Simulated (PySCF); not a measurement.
This PySCF input asks for the NMR shieldings of SMILES CO/C=C/[S@](C)=O, C₄H₈O₂S; the geometry comes from GFN2-xTB.

```python
import basis_set_exchange as bse
import numpy as np
from pyscf import gto, dft
from pyscf.prop import nmr

atoms = """
C     2.645557    0.409596   -0.034207
O     2.005672   -0.836363    0.131313
C     0.715599   -0.918040   -0.228941
C    -0.087999    0.015044   -0.720020
S    -1.785204   -0.446522   -1.132614
C    -2.531438    0.466641    0.302277
O    -1.906912   -1.867352   -0.808687
H     3.671821    0.271322    0.300241
H     2.163482    1.183735    0.570774
H     2.639200    0.718006   -1.084007
H     0.322541   -1.915345   -0.065111
H     0.174844    1.030210   -0.955356
H    -2.088902    0.101402    1.222073
H    -3.598326    0.269676    0.298525
H    -2.344349    1.525982    0.170519
"""
names = dict.fromkeys(["C", "O", "S", "H"], "pcSseg-1")
basis = {el: gto.basis.parse(bse.get_basis(n, elements=[el], fmt="nwchem")) for el, n in names.items()}
mol = gto.M(atom=atoms, basis=basis, charge=0, verbose=0)
mf = dft.RKS(mol, xc="PBE0")
mf.grids.level = 2
mf.grids.alignment = dft.numint.BLKSIZE   # the property module wants whole blocks of grid points
mf.conv_tol = 1e-9
mf.kernel()

calc = nmr.RKS(mf)   # GIAO
C = mf.mo_coeff
Co = C[:, mf.mo_occ > 0]
resp = mf.gen_response(singlet=True, hermi=2)
def vind(x):   # induced exchange potential for any number of trial vectors
    d = np.einsum("pi,xij,qj->xpq", C, 2 * x.reshape(-1, C.shape[1], Co.shape[1]), Co, optimize=True)
    return np.einsum("xpq,pi,qj->xij", resp(d - d.transpose(0, 2, 1)), C, Co, optimize=True).ravel()
mo1, _ = nmr.rhf.solve_mo1(calc, with_cphf=vind)
sigma = calc.kernel(mo1)
for i, s in enumerate(sigma):   # ppm
    print("%2d %-2s %9.2f" % (i, mol.atom_pure_symbol(i), np.trace(s) / 3))
```

Task: Give the expected output.

Result: 
```
 0 C     129.73
 1 O     214.73
 2 C      26.80
 3 C      73.62
 4 S     202.84
 5 C     134.36
 6 O     303.74
 7 H      27.47
 8 H      28.19
 9 H      28.14
10 H      24.53
11 H      26.84
12 H      29.47
13 H      29.04
14 H      29.79
```

These numbers come from an equivalent density-fitted implementation of the same equations, which agrees with the script to about 0.01 ppm for H and up to a few tenths of a ppm for heavy atoms, so last digits may differ.

Task: Turn these shieldings into chemical shifts. Shifts are taken against calculated references (same method and geometry level): TMS for ¹³C (σ = 186.93 ppm), ¹H (σ = 31.72 ppm); H2O for ¹⁷O (σ = 336.08 ppm); ³³S (σ = 503.73 ppm) against CS2.

Result: Averaging equivalent atoms: C 2: 160.1; C 3: 113.3; C 0: 57.2; C 5: 52.6; O 1: 121.3; O 6: 32.3; S 4: 301; H 10: 7.19; H 11: 4.88; H 7/8/9: 3.78; H 12/13/14: 2.28 ppm. Experimental scales use liquid or dissolved standards, which lie at an offset from isolated H2O (liquid H2O: subtract about 36 ppm).

Size and cost of the density-fitted run: 166 basis functions, 14 s wall time on 1 thread of an AMD EPYC 9R14, shared host; peak memory 0.75 GiB.
